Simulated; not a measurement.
Final energies of [HgCl]+ ([Cl][Hg+]) in kcal/mol relative to the state "singlet", each level at its own relaxed geometry (unnamed code in def2-TZVP with def2 ECPs; correlated levels with the program's default frozen cores; open shells unrestricted; singlets unrestricted at PBE, unrestricted at r2SCAN, unrestricted at B3LYP (VWN5), unrestricted at PBE0, unrestricted at CCSD(T)). A few starts can't show that the lowest structure is among them.

The multiplicity alone is fixed; the levels may sit in different spatial states of the open shells.

CCSD(T) started from a stationary point reached with PBE0/def2-TZVP with def2 ECPs, and so inherits that basin.

The structure taken as zero, at frozen-core CCSD(T)/def2-TZVP with def2 ECPs:

```xyz
2

Hg    -0.6382    -0.6716    -0.6397
Cl     0.6382     0.6716     0.6397
```
Charge +1, spin multiplicity 1.

```json
[
 {"state": "singlet", "ends at CCSD(T) as": "bonds of the start (C∞v)", "PBE": "0.0", "r2SCAN": "0.0", "B3LYP (VWN5)": "0.0", "PBE0": "0.0", "CCSD(T)": "0.0"},
 {"state": "triplet", "ends at CCSD(T) as": "bonds of the start (C∞v)", "PBE": "30.1", "r2SCAN": "27.7", "B3LYP (VWN5)": "25.5", "PBE0": "28.0", "CCSD(T)": "___"}
]
```

Estimate the withheld CCSD(T) energies.


- triplet, CCSD(T): 28.9

Frozen orbitals beyond the core potentials: 5. Spin–orbit coupling is left out, which matters for heavy atoms.
